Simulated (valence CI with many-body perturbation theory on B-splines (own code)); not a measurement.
**Fr⁵⁵⁺: what the settings do**

Computed by valence CI with perturbative core correlation (CI+MBPT): four valence electrons over a frozen Dirac-Fock core [Ar] 3d10, radial functions for each j: 6 s, 6 p, 5 d, 3 f, 1 g, with the one-electron correlation potential Σ1 (screened to all orders), the two-electron term Σ2, the three-electron term Σ3, Breit, model QED; selected single and double excitations, second order for the rest, scaled by the run's own slope (own B-spline code, finite nucleus).

The last digits are not significant, and no measured levels were compared; by estimate large intervals hold to a few tenths of a per cent, small ones and those within an open d or f shell to about a per cent.

The reference run has the lowest level (4s^2 4p1/2^2) J=0 and an ionisation energy of 3558.41 eV. Its largest variational space holds 9996 state functions.

Levels are named by their leading jj configuration (3d3/2^4 stands for four electrons in 3d with j = 3/2), which in mixed levels can hold well under half, so a name can repeat and another be missing.

Changed runs:
A. size limit of the variational space 10000 → 1500
B. logarithmic knot step 0.27 → 0.2
C. core polarisation of operators on → off; hole-hole ladder in Σ2 on → off
D. correlating orbitals by l 3 3 3 2 1 → 0 0 0 0 0 (bad on purpose)

Excitation energies of the reference run in cm⁻¹, and shifts in cm⁻¹:

```
                 Level  Reference       A        B       C      D
(4s^2 4p1/2 4p3/2) J=1    1808060    -2.6     +0.4     -94   -486
(4s^2 4p1/2 4p3/2) J=2    1851480    -8.6     +0.4     -57   +3.8
(4s 4p1/2^2 4p3/2) J=2    2870270    -9.2     +0.7     -82   -546
(4s 4p1/2^2 4p3/2) J=1    3018530     -10     +0.8    -6.5   +149
(4s^2 4p1/2 4d3/2) J=2    3418200    -9.0     +2.1    -106   +109
(4s^2 4p1/2 4d3/2) J=1    3611560     -12     +2.1     -12  +1446
    (4s^2 4p3/2^2) J=2    3692990    -4.4     +0.9    -107   -314
    (4s^2 4p3/2^2) J=0    3786690    +0.1     +0.9     -10   +416
(4s^2 4p1/2 4d5/2) J=2    3900720     -11     +2.6     -96   +351
(4s^2 4p1/2 4d5/2) J=3    3910310    -8.0     +2.6     -78   +857
(4s 4p1/2^2 4d3/2) J=1    4492690    -3.7     +2.3     -85    +41
(4s 4p1/2^2 4d3/2) J=2    4532120    -8.4     +2.3     -62   +427
Ionisation energy (eV)    3558.41  -3e-05  +0.0012  -0.037  -0.27
```

Run times: 5 timed runs behind this needed 16 to 28 s of wall time each (median 21 s), on one thread of Arm Neoverse V2. The hosts were shared with other jobs, which can slow a run.
